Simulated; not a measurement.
Computed with frozen-core CCSDT(Q)/6-31g // B3LYP-D3(BJ)/def2-TZVP.

Input:
```yaml
crystal:
  periodic: [false, false, false]
  atoms:
    - { symbol: C, position_ang: [-0.494792, -0.493804, -0.285999] }
    - { symbol: C, position_ang: [0.312934, 0.489174, 0.243209] }
    - { symbol: S, position_ang: [1.937044, 0.298308, 0.543417] }
    - { symbol: H, position_ang: [-1.545484, -0.289386, -0.451675] }
    - { symbol: H, position_ang: [-0.114941, -1.474246, -0.545602] }
    - { symbol: H, position_ang: [-0.09476, 1.469955, 0.496651] }
basis:
  gaussian: { orbitals: "6-31g" }
correlation:
  method: ccsdt_q
total_charge: 1
magnetization:
  spin_polarized: true
  initial_magnetization: 2
```

Output:

```
WARN dft: RAYON_NUM_THREADS=2 ignored (pool sized by the plan → 2); use --threads N
Functional definition: HF
836 factors; integrals over basis functions are off by at most 1.5e-7 eV
mean field evaluation 1: about -12912.3516 eV, gradient 1.7e1 eV
mean field evaluation 2: about -12912.3572 eV, gradient 1.7e1 eV
mean field evaluation 4: about -12914.4627 eV, gradient 2.4e0 eV
mean field evaluation 8: about -12914.6091 eV, gradient 2.2e-1 eV
mean field evaluation 16: about -12912.3508 eV, gradient 1.7e1 eV
mean field evaluation 32: about -12912.3333 eV, gradient 1.9e-1 eV
mean field -12914.61201044 eV, -474.6032375451 hartree, gradient 2.8e-6 eV, S^2 2.153321; 2 other end points of the search recorded, 0 dependent functions left out
determinant -12914.61201044 eV, -474.6032375451 hartree, with singles and doubles -12920.68955169 eV, -474.8265830669 hartree
determinant -12912.33446736 eV, -474.5195393808 hartree, with singles and doubles -12917.78996169 eV, -474.7200250996 hartree
7 core orbitals not correlated
reference -12914.61201044 eV, -474.6032375451 hartree; 9, 7 occupied and 21, 23 virtual orbitals, 836 factors
second order -5.16952447 eV of doubles, -0.00000000 eV of singles
cycle   1  -5.64684422 eV  change   -4.8e-1 eV  update   8.6e-2
cycle   2  -6.06103110 eV  change   -4.1e-1 eV  update   4.3e-2
cycle   3  -6.27013931 eV  change   -2.1e-1 eV  update   2.8e-2
cycle   4  -6.26400395 eV  change    6.1e-3 eV  update   1.3e-2
cycle   5  -6.27278676 eV  change   -8.8e-3 eV  update   5.3e-3
cycle   6  -6.27791182 eV  change   -5.1e-3 eV  update   3.2e-3
cycle   7  -6.27830395 eV  change   -3.9e-4 eV  update   1.6e-3
cycle   8  -6.27890183 eV  change   -6.0e-4 eV  update   8.0e-4
cycle   9  -6.27933533 eV  change   -4.3e-4 eV  update   3.2e-4
cycle  10  -6.27933622 eV  change   -8.9e-7 eV  update   1.5e-4
cycle  11  -6.27952649 eV  change   -1.9e-4 eV  update   7.7e-5
cycle  12  -6.27951438 eV  change    1.2e-5 eV  update   4.0e-5
cycle  13  -6.27948225 eV  change    3.2e-5 eV  update   2.1e-5
cycle  14  -6.27947474 eV  change    7.5e-6 eV  update   1.1e-5
cycle  15  -6.27947502 eV  change   -2.7e-7 eV  update   5.2e-6
cycle  16  -6.27947803 eV  change   -3.0e-6 eV  update   2.8e-6
cycle  17  -6.27948091 eV  change   -2.9e-6 eV  update   1.7e-6
cycle  18  -6.27948071 eV  change    1.9e-7 eV  update   9.1e-7
perturbative correction -0.01351098 eV, -0.0004965194 hartree
Total energy: -12920.90500213 eV, -474.8345007243 hartree
```
